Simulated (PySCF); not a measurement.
Geometry (Å), X unknown:
```json
{"atom": "X1", "x": "0.26", "y": "-0.56", "z": "-0.93"}
{"atom": "N2", "x": "0.29", "y": "-0.61", "z": "1.10"}
{"atom": "C3", "x": "0.29", "y": "-0.63", "z": "2.25"}
{"atom": "C4", "x": "0.29", "y": "-0.67", "z": "3.70"}
{"atom": "H5", "x": "0.79", "y": "-1.58", "z": "4.05"}
{"atom": "H6", "x": "-0.74", "y": "-0.65", "z": "4.08"}
{"atom": "H7", "x": "0.84", "y": "0.21", "z": "4.09"}
{"atom": "S8", "x": "0.27", "y": "-0.61", "z": "-3.20"}
{"atom": "C9", "x": "-0.43", "y": "1.01", "z": "-3.68"}
{"atom": "H10", "x": "-1.46", "y": "1.14", "z": "-3.31"}
{"atom": "H11", "x": "-0.45", "y": "1.02", "z": "-4.78"}
{"atom": "H12", "x": "0.18", "y": "1.85", "z": "-3.33"}
```

Total charge 0, multiplicity 1, PBE0-D3(BJ)/def2-SVP geometry.

GIAO shieldings of the other atoms, PBE0, x2c-TZVPall-2c with free s on X and pcSseg-1 elsewhere, two-component X2C with screened spin–orbit coupling, gas phase (PySCF).

| atoms | spin-free (ppm) | with spin–orbit (ppm) |
| --- | --- | --- |
| S8 | 652.3 | 675.5 |
| N2 | 40.3 | 14.5 |
| C3 | 72.2 | 68.4 |
| C4 | 182.7 | 182.2 |
| C9 | 169.2 | 172.1 |
| H5/H6/H7 | 29.09 | 29.45 |
| H10/H11/H12 | 29.31 | 29.15 |

The difference holds spin–orbit coupling and the nuclei's own spin-dependent field terms, which count from fluorine on.

Task: What is X, and roughly what is its own shielding with spin–orbit coupling?

Result: X is gold (Au); σ = 11703 ppm at X1. The compound is Au(NCMe)(SMe) (CC#[N]->[Au][S]C, C₃H₆AuNS).

Cost: of two timed runs behind this (inputs of 12 atoms), the shorter took 1.8 min of wall time and the longer 7.6 min, on one thread of Arm Neoverse V2. The hosts were shared with other jobs.
